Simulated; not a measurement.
Starting geometry of a relaxation: BaH2, start shape: bent 150.

```xyz
3

Ba     0.0000     0.0000    -0.4190
H      2.3454     0.0000     0.2095
H     -2.3454     0.0000     0.2095
```
Charge 0, spin multiplicity 1.

Question: Describe the outcome of relaxing it with CCSD(T)/def2-TZVP with def2 ECPs, restricted, no frozen orbitals as run.

Answer: After 6 energy evaluations the energy has fallen by 19.04 kJ/mol and the intended bonds are there, in a shape that is bent, 116°. The end point (C2v): minimum.

Final distances Ba1–H2 2.277 Å, Ba1–H3 2.277 Å; angles at Ba1 116°.

Frozen orbitals beyond the core potentials: 0. Bonds are judged by distance (1.2 times the sum of covalent radii, 1.32 for bridging hydrogen, 1.5 where pieces are held stiffly; atoms across a flat four-ring of two O, N, S or halogen bridges, and doubly bridged s-block atoms, are not joined).
